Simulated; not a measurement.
Values are calculated unless marked as measured or tabulated.
Correlation energies from several functionals, in hartree. Species: No [Rn] 5f14 7s2; Tc+ [Kr] 4d5 5s1. Level of theory: non-relativistic Kohn-Sham, exchange-only PBE, spin-polarised, spherical densities, point nucleus (a radial shooting solver on a logarithmic mesh with Libxc functionals). Every spin shell is full or empty, so the densities are truly spherical. Functionals are evaluated on that one density, not self-consistently.

functional       No      Tc+
PW92        -10.970  -3.8786
VWN5        -11.013  -3.8966
PZ          -10.984  -3.8704
Wigner      -5.5262  -2.0899
LYP         -5.6491  -2.0299
PW91        -7.0689  -2.2929
AM05        -10.391  -3.6039
OP (B88)    -5.5633  -1.9606
TPSS        -6.6087  -2.1126
r2SCAN      -6.6930  -2.1335
B95         -8.2674  -2.5549
Tao-Mo      -6.4925  -2.0325

Run times: of two timed runs behind this, the shorter took 0.21 s of wall time and the longer 0.39 s, on one thread (processor not recorded).
